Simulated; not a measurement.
PBE against B3LYP (VWN5) for WF5(OH), multiplicity 1. Each level is taken at its own relaxed geometries (where no basis is named, def2-TZVP with def2 ECPs; DFT functionals carry a dispersion term only where D3 is named).

The structure compared is the lowest at B3LYP (VWN5) among those that both levels reach and that pass the checks made (modes over 15 cm⁻¹, clear bonding, no singlet with degenerate open orbitals and, where defined, T1 under 0.022 for singlets or 0.03 for open shells and <S²> within 0.1 of the pure value). Its geometry at B3LYP (VWN5):

```xyz
8

W     -0.0973     0.2927    -0.0280
F     -1.0074     1.8482    -0.4736
F      1.2817     1.2592     0.7444
F      0.7680     0.4234    -1.6673
F     -0.9947     0.3278     1.5988
F     -1.5136    -0.6245    -0.8194
O      0.6951    -1.3280     0.3521
H      0.6737    -2.2878     0.3132
```
Charge 0, spin multiplicity 1.

```tsv
quantity	PBE	B3LYP (VWN5)	PBE − B3LYP (VWN5)
mean F–W bond (Å)	1.868	1.858	+0.011
mean O–H bond (Å)	0.969	0.961	+0.009
mean O–W bond (Å)	1.862	1.844	+0.019
highest mode (cm⁻¹)	3772	3874	-102
harmonic zero-point energy (kcal/mol)	15.06	15.38	-0.32
```

The ab initio and DFT runs are restricted. Only some starts were tried; other isomers or loose complexes may lie lower. Modes are matched by rank, not by symmetry. 

B3LYP (VWN5) is itself an approximate functional, so these are differences between two approximations. Differences are taken before rounding.
Like structures have the same bonds, angles within 12° and torsions within 30°; open shells and d-metal species must also agree within 0.045 Å and 12 % in the top mode, and such a diatomic may not be both longer by over 0.015 Å and stiffer by over 3 % at one level, to screen out the grossest mismatches of electronic state.
Spin–orbit coupling is left out, which matters for heavy atoms.
Bonds are judged by distance (1.2 times the sum of covalent radii, 1.32 for bridging hydrogen, 1.5 where pieces are held stiffly; atoms across a flat four-ring of two O, N, S or halogen bridges, and doubly bridged s-block atoms, are not joined).
